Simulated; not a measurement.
Results at the PBE0-D4/def2-TZVP geometry: HOMO–LUMO gap (B3LYP/def2-TZVPP) 6.93 eV; size of the dipole moment (B3LYP/def2-TZVPP) 1.66 D; HOMO energy (PBE/def2-TZVPP) -6.31 eV.

Each molecule was computed in one conformer, which needn't be the lowest.

Task: Which molecule gave them?
A. `C[SiH](Cl)[NH][AlH2]`
B. `[CH3][In]([NH2])[TeH]`
C. `I[B]1O[BH][Zn]1`
D. `[NH2][Al]([Cl])[CH2][SiH3]`

Result: D. The others give `I[B]1O[BH][Zn]1`: 3.23, 2.32, -4.91; `C[SiH](Cl)[NH][AlH2]`: 6.57, 2.11, -6.78; `[CH3][In]([NH2])[TeH]`: 5.02, 1.88, -5.28.

B3LYP here is the variant with VWN-RPA as its local correlation; programs differ in this.

Wall times of runs on species here: PBE0-D4/def2-TZVP vibrational analysis (2 runs), 91 s to 2.3 min each. They ran on 2 to 4 threads of AMD EPYC 7R13 or Intel Xeon at 2.6 GHz, plus one NVIDIA H100 GPU for one of the runs. Shared hosts and GPUs; development build.
